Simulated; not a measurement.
`CBC[SiH2]S` at its PBE0-D4/def2-TZVP geometry, where that method's forces vanish. The species carries charge 0 and has multiplicity 1.

```xyz
14

C     1.4126   -0.4398   -1.3775
B     1.0279    0.3797   -0.1079
C     0.2855   -0.2411    1.1057
Si   -1.5366   -0.2964    0.6552
S    -2.1595    1.4369   -0.4450
H     1.0682    0.0657   -2.2861
H     1.0640   -1.4750   -1.3927
H     2.5080   -0.4499   -1.4599
H     1.3083    1.5478   -0.0774
H     0.5445   -1.2917    1.2857
H     0.3770    0.3254    2.0358
H    -2.3609   -0.4715    1.8798
H    -1.8149   -1.4083   -0.2873
H    -1.7240    2.3183    0.4715
```

Q: What forces (eV/Å) does ωB97M-V/def2-TZVPP give on these atoms? (Estimate.)

A: the program gave:
```
C1   0.028 -0.056 -0.108
B2   0.079  0.161  0.032
C3  -0.052 -0.037  0.067
Si4 -0.110 -0.161  0.070
S5   0.027  0.074  0.046
H6   0.019 -0.034  0.062
H7   0.018  0.067  0.008
H8  -0.076  0.001  0.012
H9  -0.039 -0.128 -0.006
H10 -0.006  0.073 -0.017
H11  0.000 -0.037 -0.068
H12  0.099  0.021 -0.148
H13  0.037  0.117  0.101
H14 -0.024 -0.061 -0.053
```

Wall-clock times of runs on this molecule (14 atoms): PBE0-D4/def2-TZVPP single point, 5.5 s; B97M-V/def2-TZVPP single point, 15 s; wB97M-V/def2-TZVPP single point, 19 s; PBE0-D4/def2-TZVP relaxation, 69 s; PBE0-D4/def2-TZVP vibrational analysis, 4.5 min. They ran on 4 threads of Arm Neoverse V2. The hosts were shared, and the program was a development build.
